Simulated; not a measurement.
U2+, 90 electrons, occupied as [Rn] 5f4 (the NIST ground configuration). Calculated with a radial shooting solver on a logarithmic mesh with Libxc functionals: scalar-relativistic Kohn-Sham, Slater X-alpha with alpha = 0.667, spin-polarised, spherical densities, finite nucleus; open shells are filled with parallel spins first (spin-orbit coupling, left out, can overturn this in heavy ions); Fermi nuclear charge, rms radius 5.8571 fm.

Unscreened Slater integrals over Kohn-Sham orbitals (eV). They are taken over the spin-up orbitals.

integral    value
F0(5f,5f)  16.265
F2(5f,5f)  7.8193
F4(5f,5f)  5.0074
F6(5f,5f)  3.6403
F0(5f,6p)  14.318
F2(5f,6p)  6.6786
G2(5f,6p)  5.0205
G4(5f,6p)  3.5890
F0(5f,6s)  16.268
G3(5f,6s)  5.4824
F0(5f,5d)  20.006
F2(5f,5d)  8.8707
F4(5f,5d)  5.5515
G1(5f,5d)  10.120
G3(5f,5d)  6.2018
G5(5f,5d)  4.4055
F0(6p,6p)  13.339
F2(6p,6p)  7.2812
F0(6p,6s)  14.602
G1(6p,6s)  9.0640
F0(6p,5d)  16.322
F2(6p,5d)  5.3790
G1(6p,5d)  1.6126
G3(6p,5d)  1.5260
F0(6s,6s)  16.493
F0(6s,5d)  19.435
G2(6s,5d)  3.4160
F0(5d,5d)  27.551
F2(5d,5d)  14.589
F4(5d,5d)  9.9238

Derived for the open shells (J is the average intra-shell exchange parameter used in DFT+U). 5f: F4/F2 = 0.640, F6/F2 = 0.466, J = (286 F2 + 195 F4 + 250 F6)/6435 = 0.6407 eV.

Cost: the calculation behind this needed 0.25 s (wall time) on one thread (processor not recorded).
